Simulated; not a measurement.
Reactions of C3H10AlN (`NCC[CH2][AlH2]`).

Isolated molecules relaxed with PBE0-D4/def2-TZVP; ΔE leaves out vibrations. CCSD(T)/CBS adds triple-zeta CCSD(T) − MP2 to the extrapolated MP2 energy (def2 sets, frozen cores). This one scheme is used for every species. DFT in def2-TZVPP. Each species was taken in one conformer, which may not be the lowest. Close contacts that the SMILES don't draw, and that count in the energies: Al···F 2.08 Å in `C=C(F)[SiH2][O][AlH2]`.

```
                                                              reaction  ωB97X-V (kJ/mol)  ωB97M-V (kJ/mol)  HF/CBS(def2) (kJ/mol)  CCSD(T)/CBS(def2) (kJ/mol)
                     `NCC[CH2][AlH2]` + `BO` → `BOCN` + `C[CH2][AlH2]`                13                17                      0                          20
             `NCC[CH2][AlH2]` + `OC(F)F` → `O[C](F)(F)[AlH2]` + `CCCN`                13                15                     10                          15
                           `NCC[CH2][AlH2]` + H–F → `NCCCF` + `[AlH3]`                58                67                     29                          75
         `NCC[CH2][AlH2]` + dimethylamine → `CN(C)[CH2][AlH2]` + `CCN`                19                21                     19                          20
                    `NCC[CH2][AlH2]` + CH₃NH₂ → `C[NH][AlH2]` + `CCCN`              -112              -110                   -128                        -114
                     `NCC[CH2][AlH2]` + `BBO` → `BB[O][AlH2]` + `CCCN`              -152              -149                   -183                        -154
 `NCC[CH2][AlH2]` + `C=C(F)[SiH2]O` → `C=C(F)[SiH2][O][AlH2]` + `CCCN`              -198              -196                   -217                        -202
`NCC[CH2][AlH2]` + orthosilicic acid → `O[Si](O)(O)[O][AlH2]` + `CCCN`              -176              -172                   -207                        -178
                     `NCC[CH2][AlH2]` + `SBS` → `[AlH2][S]BS` + `CCCN`              -115              -113                   -130                        -121
                   `NCC[CH2][AlH2]` + `CBO` → `CBOCN` + `C[CH2][AlH2]`                29                32                     13                          34
```

Largest T1 diagnostic: 0.014, for `SBS`.

Wall times of runs on species here (2 to 15 atoms): PBE0-D4/def2-TZVPP single point (25 runs), 0.15 to 7 s each; wB97X-V/def2-TZVPP single point (25 runs), 0.4 to 18 s each; PBE0-D4/def2-TZVP relaxation (25 runs), 0.76 s to 3.8 min each; PBE0-D4/def2-TZVP vibrational analysis (21 runs), 1.2 s to 6 min each. They ran on 2 to 4 threads of various AMD EPYC, Arm Neoverse and Intel Xeon processors (where recorded). Some hosts were shared with other jobs. The program was a development build.
